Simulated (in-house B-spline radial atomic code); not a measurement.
Ionising the americium ion Am⁶⁺ with different functionals

Computed with a B-spline radial code for spherical atoms: scalar-relativistic (spin-free X2C) Hamiltonian, Fermi nucleus of rms radius 5.9048 fm, spin-polarised at highest spin, spherical fractional occupations for the functionals, and exact exchange of hybrids averaged over the configuration. The ionisation energy is the difference of two self-consistent energies, [Rn] 5f3 → [Xe] 4f14 5d10 5f3 6s2 6p5, without Breit or QED terms; ε is the level of the shell that loses the electron (its least bound occupied spin orbital). There is no spin-orbit coupling in this Hamiltonian.

```json
{"method": "PBE0", "rung": "global hybrid", "ΔSCF (eV)": "97.78", "-ε(6p) (eV)": "92.83"}
{"method": "B3LYP", "rung": "global hybrid", "ΔSCF (eV)": "?", "-ε(6p) (eV)": "?"}
{"method": "TPSSh", "rung": "global hybrid", "ΔSCF (eV)": "97.74", "-ε(6p) (eV)": "91.73"}
{"method": "BHandHLYP", "rung": "global hybrid", "ΔSCF (eV)": "97.71", "-ε(6p) (eV)": "94.56"}
{"method": "r2SCAN0", "rung": "global hybrid", "ΔSCF (eV)": "?", "-ε(6p) (eV)": "?"}
{"method": "B97-1", "rung": "global hybrid", "ΔSCF (eV)": "97.73", "-ε(6p) (eV)": "92.48"}
{"method": "HSE06", "rung": "range-separated hybrid", "ΔSCF (eV)": "97.68", "-ε(6p) (eV)": "92.32"}
{"method": "wB97X", "rung": "range-separated hybrid", "ΔSCF (eV)": "97.43", "-ε(6p) (eV)": "95.16"}
{"method": "CAM-B3LYP", "rung": "range-separated hybrid", "ΔSCF (eV)": "97.75", "-ε(6p) (eV)": "94.28"}
{"method": "LC-wPBE", "rung": "range-separated hybrid", "ΔSCF (eV)": "97.64", "-ε(6p) (eV)": "95.72"}
```

Task: What does B3LYP give?

Result: ΔSCF 97.79 eV, and -ε(6p) = 92.43 eV.

Task: What does r2SCAN0 give?

Result: ΔSCF 98.10 eV, and -ε(6p) = 93.23 eV.

Task: Among the functionals, which spreads more, the ΔSCF values or the orbital energies?

Result: The orbital energies: ΔSCF values span about 0.66 eV and the orbital energies 3.99 eV; here energy differences depend much less on the functional than eigenvalues do.

Task: How do they compare with the NIST value?

Result: NIST lists 95 eV ± 5 (tabulated theory, ground level to ground level). Errors run from +2.43 to +3.10 eV; all lie within about twice that uncertainty, so the table can't rank the methods.

Cost: 10 timed runs behind this took 0.8 to 4 s of wall time each (median 1.3 s), on one thread (processor not recorded).
